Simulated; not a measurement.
Reactions of `[F][Zr]([F])([F])[Cl]`.

Gas-phase electronic energies from the program, PBE0-D4/def2-TZVP geometries. CBS: MP2 limit from def2 TZ/QZ plus the TZ coupled-cluster correction, frozen cores. This one scheme is used for every species. Elements past krypton have def2 core potentials. For Se, Zr outer-core shells are correlated without core-valence functions, which leaves a few kJ/mol of doubt a bond. Scalar relativity is left out up to krypton. One conformer a species, not always the lowest. Close contacts that the SMILES don't draw, and that count in the energies: H···Zr 2.61 Å in `C[S][Zr]([F])([F])[Cl]`.

Order these by ΔE at CCSD(T)/CBS, lowest first. (An estimate is asked.)
A. `[F][Zr]([F])([F])[Cl]` + H–F → `[F][Zr]([F])([F])[F]` + HCl
B. `[F][Zr]([F])([F])[Cl]` + HCl → `[F][Zr]([F])([Cl])[Cl]` + H–F
C. `[F][Zr]([F])([F])[Cl]` + NH₃ → `[NH2][Zr]([F])([F])[F]` + HCl
D. `[F][Zr]([F])([F])[Cl]` + `[CH3][AlH][SiH2][SeH]` → `[F][Zr]([F])([Cl])[SeH]` + `[CH3][AlH][SiH2]F`
E. `[F][Zr]([F])([F])[Cl]` + CH₃SH → `C[S][Zr]([F])([F])[Cl]` + H–F
F. `[F][Zr]([F])([F])[Cl]` + H₂Se → `[F][Zr]([F])([Cl])[SeH]` + H–F

A (-14.3 kJ/mol), B (+13.5 kJ/mol), D (+23.8 kJ/mol), F (+71.7 kJ/mol), E (+80.6 kJ/mol), C (+95.4 kJ/mol).

Largest T1 diagnostic: 0.018, for `[F][Zr]([F])([F])[F]`.

Wall times of runs on species here: PBE0-D4/def2-TZVP vibrational analysis (13 runs), 1.2 s to 2.5 min each. They ran on 2 to 4 threads of various AMD EPYC, Arm Neoverse and Intel Xeon processors (where recorded), plus one NVIDIA H100 GPU for one of the runs. Some shared hosts and GPUs; development build.
